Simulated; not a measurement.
C2H3NSi, SMILES `C[Si]C#N` (excited triplet) (charge 0, multiplicity 3). This triplet is an excited state, 1.24 eV above the relaxed singlet at the level frozen-core fic-MRCISD+Q@CASSCF(6e,6o)/cc-pVTZ.

Cartesian coordinates (Å):
SMILES: C[Si]C#N
```xyz
7

C     -1.1137     0.2594     0.1713
Si     0.4108    -0.4531     1.0299
C      1.9566    -0.4792     0.0905
N      2.9742    -0.5194    -0.4682
H     -1.9705     0.2203     0.8424
H     -0.9231     1.2977    -0.1033
H     -1.3343    -0.3257    -0.7225
```
Charge 0, spin multiplicity 3.

Task: Give the natural occupations of the active orbitals, the CASSCF energy and the corrected energy for frozen-core SC-NEVPT2@CASSCF(6e,6o)/cc-pVTZ // B3LYP-D3(BJ)/def2-TZVP.

Result: 
The natural occupations is 1.94, 1.93, 1.00, 1.00, 0.07, 0.06. The CASSCF energy is -420.9357 Ha and the corrected energy is -421.4301 Ha.
